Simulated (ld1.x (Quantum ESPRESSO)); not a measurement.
## uranium: ultrasoft pseudisation with PBE, scalar-relativistic reference atom.

```json
{
 "Element": "U",
 "Generator": "ld1.x (Quantum ESPRESSO) 7.5",
 "Type": "ultrasoft",
 "Functional": "PBE",
 "Relativity": "scalar-relativistic",
 "Frozen core": "[Xe] 4f14 5d10",
 "Valence charge": "14",
 "Reference configuration": "5f3 6s2 6p6 6d1 7s0 7p0 (charge +2)",
 "Partial waves": "6s (bound): rcut 1.85, rcutus 2.10 bohr; 7s (bound, empty): rcut 1.85, rcutus 2.10 bohr; 6p (bound): rcut 2.30, rcutus 2.35 bohr; 7p (bound, empty): rcut 2.30, rcutus 2.35 bohr; 6d (bound): rcut 2.80, rcutus 3.50 bohr; 6d channel at 3.85 Ry: rcut 2.80, rcutus 3.50 bohr; 5f (bound): rcut 1.70, rcutus 2.15 bohr; 5f channel at -0.55 Ry: rcut 1.70, rcutus 2.15 bohr",
 "Local potential": "all-electron potential smoothed inside 2.95 bohr (lloc = -1)",
 "Core correction": "a·sin(br)/r model core inside 1.55 bohr",
 "Augmentation charge": "PSQ, inside the norm-conserving radii"
}
```

All-electron outer shells of the reference configuration (PBE, scalar-relativistic, ld1.x):

```json
{"shell": "5p", "level (eV)": "-220.28", "outermost node (bohr)": "0.41", "outermost maximum (bohr)": "0.71"}
{"shell": "5d", "level (eV)": "-112.04", "outermost node (bohr)": "0.43", "outermost maximum (bohr)": "0.80"}
{"shell": "6s", "level (eV)": "-60.96", "outermost node (bohr)": "0.78", "outermost maximum (bohr)": "1.35"}
{"shell": "6p", "level (eV)": "-36.28", "outermost node (bohr)": "0.89", "outermost maximum (bohr)": "1.61"}
{"shell": "5f", "level (eV)": "-16.33", "outermost node (bohr)": "0.44", "outermost maximum (bohr)": "1.05"}
{"shell": "7s", "level (eV)": "-14.91", "outermost node (bohr)": "1.73", "outermost maximum (bohr)": "3.21"}
{"shell": "6d", "level (eV)": "-14.18", "outermost node (bohr)": "1.07", "outermost maximum (bohr)": "2.29"}
{"shell": "7p", "level (eV)": "-10.12", "outermost node (bohr)": "2.15", "outermost maximum (bohr)": "4.12"}
```

Task: Does this generation succeed?

Result: No. ld1.x (Quantum ESPRESSO) 7.5 stopped with "chargeps: negative rho": the spherical valence density built from the smooth waves and the augmentation charge turned negative at some radius.

Run time: the run behind this lasted 0.18 s of wall time on one thread (processor not recorded).
